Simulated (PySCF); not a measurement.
Finite-field polarisability of Cl²⁺ (chlorine, charge +2)

[Ne] 3s2 3p3, high-spin 4S determinant. All numbers are calculated (PySCF 2.14, no relativity, point nucleus, in aug-cc-pV(T+d)Z). Frozen: [Ne]. Energy changes in a uniform field (μhartree):

```
axis  F (au)        HF       MP2      CCSD   CCSD(T)
   x  0.0058  -100.484   -96.851   -96.495   -96.380
   x  0.0116  -401.965  -387.442  -386.024  -385.563
```

(1) Derive α along x at CCSD(T) from the two fields.

(2) And the mean polarisability at each level?

Answers

(1) With ΔE = −αF²/2 − γF⁴/24, α = −(16 ΔE(F) − ΔE(2F))/(6F²) = 5.730 bohr³.

(2) HF 5.974, MP2 5.758, CCSD 5.737, CCSD(T) 5.730 bohr³.
